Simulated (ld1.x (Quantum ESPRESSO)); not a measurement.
# Building the PAW potential for Sm (Z = 62) (PBE, fully relativistic).

```
Element                 : Sm (Z = 62)
Generator               : ld1.x (Quantum ESPRESSO) 7.5
Type                    : PAW
Functional              : PBE
Relativity              : fully relativistic
Frozen core             : [Kr] 4d10 5s2
Valence charge          : 14
Reference configuration : 4f6 5p6 5d0 6s1.5 6p0.5
Partial waves           : 6s (bound): rcut 2.35, rcutus 3.05 bohr; 6s channel at 0.35 Ry: rcut 2.35, rcutus 3.05 bohr; 5p (bound): rcut 2.20, rcutus 2.45 bohr; 6p (bound): rcut 2.20, rcutus 2.45 bohr; 5d (bound, empty): rcut 2.20, rcutus 2.45 bohr; 5d channel at 5.05 Ry: rcut 2.20, rcutus 2.45 bohr; 4f (bound): rcut 0.60, rcutus 0.80 bohr; 4f channel at 0.15 Ry: rcut 0.60, rcutus 0.80 bohr
Local potential         : all-electron potential smoothed inside 1.10 bohr (lloc = -1)
Core correction         : Bessel-smoothed model core inside 0.75 bohr
Augmentation charge     : BESSEL, radius 0.50 bohr
```

Open shells are filled in proportion to 2j + 1 (rel_dist='average').

(1) Does the generator finish with these settings?

## Answers

(1) No. ld1.x (Quantum ESPRESSO) 7.5 stopped with "new_paw_hamiltonian: negative rho": the spherical valence density built from the smooth waves and the augmentation charge turned negative at some radius.

The run behind this lasted 0.27 s of wall time on one thread (processor not recorded).
